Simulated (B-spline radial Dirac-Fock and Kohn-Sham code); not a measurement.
ΔSCF core binding energies without Breit or QED terms, calculated with a B-spline atomic structure program.

A sound run for U²⁺, 1s2 2s2 2p6 3s2 3p6 3d10 4s2 4p6 4d10 4f14 5s2 5p6 5d10 5f4 6s2 6p6: The ground state converged in 11 iterations, with total energy -28051.56422 Ha, virial ratio 1.81830 and highest orbital energy -17.81 eV. ΔSCF binding energies: K (1s) 116343.3 eV, L3 (2p3/2) 17239.8 eV, M5 (3d5/2) 3574.0 eV.

A second run, with one unsound setting: The ground state converged in 12 iterations, with total energy -33794.76795 Ha, virial ratio 1.19549 and highest orbital energy -13.68 eV. ΔSCF binding energies: K (1s) 64085.1 eV, L3 (2p3/2) 17591.0 eV, M5 (3d5/2) 3352.0 eV.

```
iter   energy (Ha)        error
   1   -33722.12117132  4.02e+01
   2   -33780.45864973  1.88e+00
   3   -33794.21253701  8.50e-01
   4   -33794.71658204  3.98e-01
   5   -33794.75291566  3.68e-02
   6   -33794.76200825  1.48e-02
   7   -33794.76644378  6.96e-03
   8   -33794.76794601  5.39e-04
   9   -33794.76794769  5.86e-05
  12   -33794.76794776  8.84e-08
```

**Question.** Which fault fits the second run best?
A. too few iterations
B. tolerance below the noise
C. damping too heavy
D. speed of light below Z

**Answer.** D. The input had c_factor = 0.579: c_factor makes c so small that Zα exceeds 1, so any numbers that come out have no meaning.
